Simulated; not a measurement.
Question: Cf4+, 94 electrons, occupied as [Xe] 4f14 5d10 5f8 6s1 6p6 6d1 (not the ground configuration). Calculated with a radial shooting solver on a logarithmic mesh with Libxc functionals: scalar-relativistic Kohn-Sham, exchange-only PBE, spin-unpolarised, spherical densities, finite nucleus; Fermi nuclear charge, rms radius 5.84 fm (estimated from 0.836 A^(1/3) + 0.57 fm). Some entries of the table are withheld. Estimate them.

orbital,occ.,eigenvalue (eV),<r^2> (bohr^2)
1s,2,(1),0.0002180
2s,2,-26019.23,0.003227
2p,6,-21119.57,0.002991
3s,2,(2),0.02069
3p,6,-5397.860,0.02278
3d,10,-4343.937,0.01908
4s,2,-1815.437,0.09419
4p,6,-1378.540,0.1119
4d,10,-977.3073,0.1211
4f,14,-566.4013,(3)
5s,2,-452.2801,0.3876
5p,6,-312.8689,0.4971
5d,10,-176.5330,(4)
6s,1,-101.8797,1.775
6p,6,-66.8442,2.641
5f,8,-51.3222,1.345
6d,1,(5),5.119
7s,0,-33.9095,8.575
7p,0,-25.4998,12.67

Answer: 
(1) 1s eigenvalue (eV): -135539.0
(2) 3s eigenvalue (eV): -6738.425
(3) 4f <r^2> (bohr^2): 0.1158
(4) 5d <r^2> (bohr^2): 0.6692
(5) 6d eigenvalue (eV): -35.5370

The calculation behind this took 0.25 s (wall time) on one thread (processor not recorded).
